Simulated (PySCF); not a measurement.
Field gradients from PBE0/pcSseg-1 densities (PySCF, non-relativistic) at GFN2-xTB geometries, isolated species, one conformer each; χzz is the principal value of largest magnitude, with Q(14N) = 0.02044 b, Q(17O) = −0.0256 b, Q(35Cl) = −0.0817 b. Where η is near 1, a small change in the tensor can flip the sign of χzz. GFN2-xTB bond lengths can be off by several hundredths of an ångström, more for odd bonds, and the gradients follow them. The basis is small and wasn't made for field gradients, so the couplings can be 20 % off.

These 14N couplings (χzz in MHz, η) are listed in rising order: (-7.465, 0.28); (-5.596, 0.49); (-5.053, 0.35); (-4.457, 0.91); (-3.903, 0.63); (5.884, 0.99). Assign them to: the nitrogen bridging silicon atoms of `[SiH3][SiH2][SiH2]CN([SiH3])[SiH2]Cl`; N8 (pyridine-type nitrogen) in `[CH3:1][C:2](=[O:3])[c:4]1[cH:5][n:6]([CH3:7])[n:8][c:9]1[F:10]`; N2 (imine nitrogen) in `[CH2:1]=[N:2][CH2:3][CH2:4][Si@@H:5]([NH2:6])[O:7][SiH3:8]`; N4 (hydrazine nitrogen) in `[CH2:1]=[CH:2][CH2:3][N:4]([NH2:5])[CH2:6][C:7]([F:8])([F:9])[F:10]`; the silicon-bound nitrogen of `[SiH3][Si]([SiH3])([SiH3])NC[SiH2]Cl`; the pyridine-type nitrogen of `COCc1cnoc1Cl`.

-7.465 MHz, η 0.28: N4 (hydrazine nitrogen) in `[CH2:1]=[CH:2][CH2:3][N:4]([NH2:5])[CH2:6][C:7]([F:8])([F:9])[F:10]`; -5.596 MHz, η 0.49: N2 (imine nitrogen) in `[CH2:1]=[N:2][CH2:3][CH2:4][Si@@H:5]([NH2:6])[O:7][SiH3:8]`; -5.053 MHz, η 0.35: the silicon-bound nitrogen of `[SiH3][Si]([SiH3])([SiH3])NC[SiH2]Cl`; -4.457 MHz, η 0.91: N8 (pyridine-type nitrogen) in `[CH3:1][C:2](=[O:3])[c:4]1[cH:5][n:6]([CH3:7])[n:8][c:9]1[F:10]`; -3.903 MHz, η 0.63: the nitrogen bridging silicon atoms of `[SiH3][SiH2][SiH2]CN([SiH3])[SiH2]Cl`; 5.884 MHz, η 0.99: the pyridine-type nitrogen of `COCc1cnoc1Cl`.

These 17O couplings (χzz in MHz, η) are listed in rising order: (-10.75, 0.20); (-8.309, 0.47); (-7.650, 0.53); (-6.455, 0.07); (11.70, 0.37); (12.43, 0.98). Assign them to: the silanol oxygen of `C=C[Si@H](C)N([SiH3])[SiH2]O`; O7 (ring oxygen) in `[CH3:1][O:2][CH2:3][c:4]1[cH:5][n:6][o:7][c:8]1[Cl:9]`; O6 (silanol oxygen) in `[CH2:1]=[N:2][CH2:3][SiH2:4][Si@H:5]([OH:6])[C:7](=[O:8])[OH:9]`; the ether oxygen of `COC[Si@H]1N[SiH2]C[SiH2]1`; the siloxane oxygen of `C=NCC[Si@@H](N)O[SiH3]`; the ketone oxygen of `CC(=O)c1cn(C)nc1F`.

-10.75 MHz, η 0.20: O7 (ring oxygen) in `[CH3:1][O:2][CH2:3][c:4]1[cH:5][n:6][o:7][c:8]1[Cl:9]`; -8.309 MHz, η 0.47: the silanol oxygen of `C=C[Si@H](C)N([SiH3])[SiH2]O`; -7.650 MHz, η 0.53: O6 (silanol oxygen) in `[CH2:1]=[N:2][CH2:3][SiH2:4][Si@H:5]([OH:6])[C:7](=[O:8])[OH:9]`; -6.455 MHz, η 0.07: the siloxane oxygen of `C=NCC[Si@@H](N)O[SiH3]`; 11.70 MHz, η 0.37: the ketone oxygen of `CC(=O)c1cn(C)nc1F`; 12.43 MHz, η 0.98: the ether oxygen of `COC[Si@H]1N[SiH2]C[SiH2]1`.

These 35Cl couplings (χzz in MHz, η) are listed in rising order: (-79.13, 0.08); (-42.44, 0.09); (-39.68, 0.07); (-36.81, 0.07). Assign them to: the silicon-bound chlorine of `[SiH3][Si]([SiH3])([SiH3])NC[SiH2]Cl`; the silicon-bound chlorine of `[SiH3][SiH2]C[Si@@H](Cl)N([SiH3])[SiH3]`; the aryl chlorine of `COCc1cnoc1Cl`; the silicon-bound chlorine of `[SiH3]/C=C\S[SiH2]Cl`.

-79.13 MHz, η 0.08: the aryl chlorine of `COCc1cnoc1Cl`; -42.44 MHz, η 0.09: the silicon-bound chlorine of `[SiH3]/C=C\S[SiH2]Cl`; -39.68 MHz, η 0.07: the silicon-bound chlorine of `[SiH3][Si]([SiH3])([SiH3])NC[SiH2]Cl`; -36.81 MHz, η 0.07: the silicon-bound chlorine of `[SiH3][SiH2]C[Si@@H](Cl)N([SiH3])[SiH3]`.

All sites together:

```tsv
nucleus	site	Vzz (au)	η	χzz (MHz)
14N	the nitrogen bridging silicon atoms of [SiH3][SiH2][SiH2]CN([SiH3])[SiH2]Cl	-0.813	0.63	-3.903
14N	N8 (pyridine-type nitrogen) in [CH3:1][C:2](=[O:3])[c:4]1[cH:5][n:6]([CH3:7])[n:8][c:9]1[F:10]	-0.928	0.91	-4.457
14N	N2 (imine nitrogen) in [CH2:1]=[N:2][CH2:3][CH2:4][Si@@H:5]([NH2:6])[O:7][SiH3:8]	-1.165	0.49	-5.596
14N	N4 (hydrazine nitrogen) in [CH2:1]=[CH:2][CH2:3][N:4]([NH2:5])[CH2:6][C:7]([F:8])([F:9])[F:10]	-1.554	0.28	-7.465
14N	the silicon-bound nitrogen of [SiH3][Si]([SiH3])([SiH3])NC[SiH2]Cl	-1.052	0.35	-5.053
14N	the pyridine-type nitrogen of COCc1cnoc1Cl	1.225	0.99	5.884
17O	the silanol oxygen of C=C[Si@H](C)N([SiH3])[SiH2]O	1.381	0.47	-8.309
17O	O7 (ring oxygen) in [CH3:1][O:2][CH2:3][c:4]1[cH:5][n:6][o:7][c:8]1[Cl:9]	1.787	0.20	-10.75
17O	O6 (silanol oxygen) in [CH2:1]=[N:2][CH2:3][SiH2:4][Si@H:5]([OH:6])[C:7](=[O:8])[OH:9]	1.272	0.53	-7.650
17O	the ether oxygen of COC[Si@H]1N[SiH2]C[SiH2]1	-2.067	0.98	12.43
17O	the siloxane oxygen of C=NCC[Si@@H](N)O[SiH3]	1.073	0.07	-6.455
17O	the ketone oxygen of CC(=O)c1cn(C)nc1F	-1.945	0.37	11.70
35Cl	the silicon-bound chlorine of [SiH3][Si]([SiH3])([SiH3])NC[SiH2]Cl	2.067	0.07	-39.68
35Cl	the silicon-bound chlorine of [SiH3][SiH2]C[Si@@H](Cl)N([SiH3])[SiH3]	1.918	0.07	-36.81
35Cl	the aryl chlorine of COCc1cnoc1Cl	4.122	0.08	-79.13
35Cl	the silicon-bound chlorine of [SiH3]/C=C\S[SiH2]Cl	2.211	0.09	-42.44
```

Cost: 11 timed runs behind this (PBE0/pcSseg-1 NMR shielding; inputs of 13 to 22 atoms) needed 39 s to 2.2 min of wall time each (median 81 s), on one thread of various AMD EPYC, Arm Neoverse and Intel Xeon processors. The hosts were shared, so the times are rough.
